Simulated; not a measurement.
Results of a calculation; reference values are marked as such.
Fm93+, configuration [He] 2s1.5 2p3 3d0.5 (fractional occupations, a model configuration).

Level of theory: scalar-relativistic Kohn-Sham, PBE, spin-polarised, spherical densities, finite nucleus; open shells are filled with parallel spins first (spin-orbit coupling, left out, can overturn this in heavy ions); Fermi nuclear charge, rms radius 5.89 fm (estimated from 0.836 A^(1/3) + 0.57 fm) (a radial shooting solver on a logarithmic mesh with Libxc functionals).

Energy parts (eV):
total: -490139.55
kinetic: 663146.49
electron-nucleus: -1166292.57
Hartree: 17214.27
exchange-correlation: -4207.73

Orbitals (lengths in bohr, moments of r in powers of bohr; r(max) is where P^2 peaks; r(90%) holds 90 % of the orbital's charge):
orbital,occ.,eigenvalue (eV),r(90%),<r^2>,<r^4>,r(max)
1s up,1,-154856.9,0.0224,0.0002040,1.225e-07,0.006912
1s down,1,-154763.5,0.0224,0.0002038,1.222e-07,0.006910
2s up,1,-38610.20,0.0769,0.002879,0.00001449,0.04163
2s down,0.5,-38414.87,0.0770,0.002888,0.00001460,0.04165
2p up,3,-33280.39,0.0759,0.002643,0.00001376,0.03621
2p down,0,-33077.52,0.0761,0.002655,0.00001390,0.03624
3d up,0.5,-13660.37,0.162,0.01309,0.0002804,0.09077
3d down,0,-13571.38,0.162,0.01319,0.0002847,0.09122

The highest occupied level is 3d up at -13660.4 eV. The configuration is held as typed, so some empty levels lie below it. The electron density at the nucleus is 1.273e+07 e/bohr^3 (large components only). The density falls to 0.001 e/bohr^3 at r = 0.34 bohr. The spin density at the nucleus is 482189 e/bohr^3 (1s -4179, 2s 486368). Summed over all electrons, <r^2> = 0.01920 bohr^2, which gives a Langevin (diamagnetic) susceptibility term of -0.0152 x 10^-6 cm^3/mol. Spin moment in Bohr magnetons: 4.

The calculation behind this took 0.08 s on one thread (processor not recorded).
